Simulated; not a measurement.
All-electron atom: At69+ in [Ne] 3s2 3p4.

Method: scalar-relativistic Kohn-Sham, LDA (Slater exchange, VWN5 correlation), spin-polarised, spherical densities, finite nucleus; open shells are filled with parallel spins first (spin-orbit coupling, left out, can overturn this in heavy ions); Fermi nuclear charge, rms radius 5.5391 fm; computed with a radial shooting solver on a logarithmic mesh with Libxc functionals.

Energy parts (hartree):
total: -17091.2507
kinetic: 20192.4425
electron-nucleus: -38625.6188
Hartree: 1528.3050
exchange-correlation: -186.3793

Orbitals (lengths in bohr, moments of r in powers of bohr; <r^-3> diverges for s and p1/2; r(90%) holds 90 % of the orbital's charge):
orbital  occ.  eigenvalue (hartree)  <1/r>  <r^-3>  r(90%)
1s up       1             -3738.417  107.1       -  0.0281
1s down     1             -3738.059  107.1       -  0.0281
2s up       1             -848.9806  25.44       -  0.0991
2s down     1             -848.6858  25.44       -  0.0991
2p up       3             -755.1578  22.06   34870  0.0947
2p down     3             -754.7925  22.06   34860  0.0947
3s up       1             -338.5306  10.15       -   0.226
3s down     1             -337.6762  10.14       -   0.226
3p up       3             -311.2866  9.180    9783   0.229
3p down     1             -310.4323  9.176    9775   0.229

The highest occupied level is 3p down at -8447.3 eV. The density falls to 0.001 e/bohr^3 at r = 0.49 bohr. Spin moment in Bohr magnetons: 2. The electron density at the nucleus is 3.784e+06 e/bohr^3 (large components only). The spin density at the nucleus is -133.5 e/bohr^3 (1s -188.4, 2s -14.0, 3s 68.9).

Time and hardware: the calculation behind this needed 0.11 s of wall time on one thread (processor not recorded).
